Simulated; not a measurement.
Isolated molecules relaxed with PBE0-D4/def2-TZVP; ΔE leaves out vibrations. CCSD(T)/CBS is the MP2 limit (def2-TZVPP, def2-QZVPP) plus CCSD(T) − MP2 in def2-TZVPP, frozen cores. This one scheme is used for every species. Functionals use def2-TZVPP. HSE06 is defined as in plane-wave codes. For Se outer-core shells are correlated without core-valence functions, which leaves a few kJ/mol of doubt a bond. Scalar relativity is left out up to krypton. Each species was taken in one conformer, which may not be the lowest.

`O=CCBCl` + `C[SeH]` → `C[Se]BCl` + `CC=O`  (ligand exchange at a B–C bond)

```tsv
level	ΔE (kJ/mol)
B97M-V	-73.4
PBE0-D4	-75.9
r2SCANh-D4	-76.2
r2SCAN0-D4	-75.2
HSE06-D4	-76.2
CCSD/def2-SVP	-69.4
CCSD/def2-TZVPP	-72.2
HF/CBS(def2)	-61.6
```

**Question.** What does CCSD(T)/CBS give? (An estimate is asked.)

**Answer.** The calculation gave: -77.3 kJ/mol. The listed levels differ from it by 3.9, 1.4, 1.1, 2.1, 1.1, 7.9, 5.1, 15.7 kJ/mol.

Largest T1 diagnostic among the species: 0.014.

In def2-TZVPP, CCSD(T) changes the Hartree–Fock value by −12.9 kJ/mol (the triples alone add −3.2 kJ/mol) and MP2 changes it by −18.2 kJ/mol. Leaving LDA and LC-ωPBE aside and taking each functional with its dispersion term where it has one, the values, not all of them listed here, spread over 9.3 kJ/mol, from PBE-D4 to CAM-B3LYP-D4. At CCSD(T), def2-SVP lies +5.2 kJ/mol from the extrapolated value and def2-TZVPP +1.9 kJ/mol.

CCSD(T)/CBS has its own doubt, a few kJ/mol and more with outer-core shells, so smaller differences from it don't rank the levels.

Wall-clock times of runs on species here (6 to 9 atoms): PBE-D4/def2-TZVPP single point (4 runs), 0.8 to 2.9 s each; CCSD(T)/def2-SVP single point (4 runs), 0.55 to 4.6 s each; B97M-V/def2-TZVPP single point (4 runs), 2.5 to 12 s each; PBE0-D4/def2-TZVP vibrational analysis (4 runs), 21 s to 2.4 min each. They ran on 2 to 4 threads of Arm Neoverse V1 or Arm Neoverse V2 (where recorded). Some hosts were shared, and the program was a development build.
